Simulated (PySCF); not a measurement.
Identify the unknown among the candidates.

All candidates are C6H7N.

| technique | computed result |
| --- | --- |
| Rotational structure | rotational constants A, B, C: 5.081, 1.522, 1.426 GHz [GFN2-xTB] |
| UV, strongest line | among the 8 lowest singlet transitions: S5 at 7.23 eV (172 nm, f = 0.033) [TDDFT B3LYP/def2-SVPD] |
| Dipole | 3.81 D [B3LYP/def2-SVPD] |
| Triplet | lowest triplet excitation (Tamm–Dancoff): 5.55 eV [TDA B3LYP/def2-SVPD] |
| Polarisability | 71.5 au [B3LYP/def2-SVPD] |
| UV, first state | lowest singlet excitation: 6.64 eV (187 nm, f = 0.000) [TDDFT B3LYP/def2-SVPD] |

Electronic properties: PySCF, gas phase, density fitting. Levels stand in brackets. Geometry: GFN2-xTB, one conformer, isolated molecule.

Task: Which candidate is it?
A. `C=C=C(C)CC#N`
B. `C#CCCCC#N`
C. `N#CC[C@]12C[C@H]1C2`

Result: B. It is `C#CCCCC#N`. Numbering: `[CH:1]#[C:2][CH2:3][CH2:4][CH2:5][C:6]#[N:7]`. Its formula, C6H7N, gives 4 degrees of unsaturation: 0 rings and 4 π bonds in the structure found. The optimised geometry has point group C1 and is an asymmetric top.

The others, at the same levels:
- `N#CC[C@]12C[C@H]1C2` fails: its computed lowest triplet excitation (Tamm–Dancoff) is 6.30 eV (against 5.55 eV), static isotropic polarisability is 69.3 au (against 71.5 au) and rotational constant A is 6.698 GHz (against 5.081 GHz).
- `C=C=C(C)CC#N` fails: its computed lowest singlet excitation is 5.62 eV (221 nm, f = 0.002) (against 6.64 eV), lowest triplet excitation (Tamm–Dancoff) is 4.62 eV (against 5.55 eV) and static isotropic polarisability is 78.4 au (against 71.5 au).

Each candidate is one conformer, not necessarily the lowest. Dipoles, sizes and rotational constants follow the conformer. The torsions of the flexible species, by atom-mapped SMILES:
- `[CH:1]#[C:2][CH2:3][CH2:4][CH2:5][C:6]#[N:7]`: C2–C3–C4–C5 65°, C3–C4–C5–C6 66°
- `[N:1]#[C:2][CH2:3][C@:4]12[CH2:5][C@H:6]1[CH2:7]2`: C2–C3–C4–C5 -92°
- `[CH2:1]=[C:2]=[C:3]([CH3:4])[CH2:5][C:6]#[N:7]`: C2–C3–C5–C6 -108°

Timing: 3 timed runs behind this (TDDFT B3LYP/def2-SVPD; inputs of 14 atoms) took 22 to 31 s of wall time each, on one thread of Arm Neoverse V1 (where recorded). Some hosts were shared with other jobs.
